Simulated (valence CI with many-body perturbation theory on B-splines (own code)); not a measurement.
E1 transitions of Cm³³⁺

Calculated by configuration interaction combined with many-body perturbation theory (CI+MBPT): three valence electrons over a frozen Dirac-Fock core [Kr] 4d10 4f14, a basis of 11 s, 11 p, 9 d, 7 f, 5 g, 2 h, 1 i functions for each j, with the one-electron correlation potential Σ1 (screened to all orders), the two-electron term Σ2, the three-electron term Σ3, Breit, model QED; selected single and double excitations, second order for the rest (own B-spline code, finite nucleus).

The last digits are not significant, and no measured levels were compared; by estimate large intervals hold to a few tenths of a per cent, small ones and those within an open d or f shell to about a per cent. The list stops below the first excitations out of the core.

Lines 1 to 9 of 9 in falling wavelength, among levels below 208.60 eV, chosen from the strongest by gf and those to the six lowest levels. Wavelengths and rates use the calculated energies. Electric multipoles are in the length gauge, E1 and E2 with the static RPA response of the core. Weak lines are less certain than strong ones. Lines between different terms over intervals too small for the method are left out, as are lines whose strength nearly cancels. The highest levels of a list are the least certain.

Levels are named by their leading jj configuration (3d3/2^4 stands for four electrons in 3d with j = 3/2), which in mixed levels can hold well under half, so a name can repeat and another be missing. Letters in brackets count levels of one name in rising energy.

```tsv
λ vac (Å)	Upper	Lower	A (s⁻¹)	log gf	Branch %
626.6	(5s^2 5p3/2) J=3/2	(5s 5p1/2^2) J=1/2	1.76e+06	-3.38	27.0
186.0	(5s 5p1/2 5p3/2) J=3/2 [a]	(5s^2 5p3/2) J=3/2	2.51e+09	-1.28	30.9
171.3	(5s 5p1/2 5p3/2) J=5/2	(5s^2 5p3/2) J=3/2	1.42e+10	-0.43	100.0
163.9	(5s 5p1/2^2) J=1/2	(5s^2 5p1/2) J=1/2	3.16e+10	-0.59	100.0
155.5	(5s 5p1/2 5p3/2) J=3/2 [b]	(5s^2 5p3/2) J=3/2	1.98e+10	-0.54	3.8
153.9	(5s 5p1/2 5p3/2) J=1/2	(5s^2 5p3/2) J=3/2	2.46e+10	-0.76	2.9
76.49	(5s 5p1/2 5p3/2) J=3/2 [a]	(5s^2 5p1/2) J=1/2	5.60e+09	-1.71	69.0
70.77	(5s 5p1/2 5p3/2) J=3/2 [b]	(5s^2 5p1/2) J=1/2	4.98e+11	0.17	96.2
70.45	(5s 5p1/2 5p3/2) J=1/2	(5s^2 5p1/2) J=1/2	8.11e+11	0.08	97.1
```

Run time: the calculation behind this took 99 s on one thread of Intel Xeon Platinum 8375C (Ice Lake). The host was shared with other jobs, which can slow a run.
